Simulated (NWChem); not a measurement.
# CH8AsB; SMILES of its parts BC.[AsH3]

```xyz
11

B      0.7706    -1.1719     0.0000
H      1.4502    -1.0935    -1.0171
H      1.4502    -1.0935     1.0171
C     -0.4149    -2.2587     0.0000
H      0.0497    -3.2597     0.0000
H     -1.0635    -2.2192    -0.8910
H     -1.0635    -2.2192     0.8910
As    -0.0389     0.7567     0.0000
H     -0.9215     1.2097     1.1427
H     -0.9215     1.2097    -1.1427
H      0.9394     1.9061     0.0000
```
Atoms are numbered in this order, from 1.

Program: NWChem. Pople sets run with spherical d functions. Structure relaxed at the PBE0/def2-SVP level.

### Question
Taking TPSS/6-311G** as the yardstick, which of these has the fewest basis functions while keeping “dipole (D)” within 0.05 D of it: TPSS/3-21G; TPSS/6-31G*; TPSS/STO-3G?

### Answer
TPSS/6-31G*.
```tsv
level	basis functions	dipole (D)	relative time (rough)
TPSS/STO-3G	36	5.19	1
TPSS/3-21G	56	3.62	2
TPSS/6-31G*	76	3.44	3
TPSS/6-311G**	128	3.43	6
```

The yardstick is one finite set, not the basis-set limit.
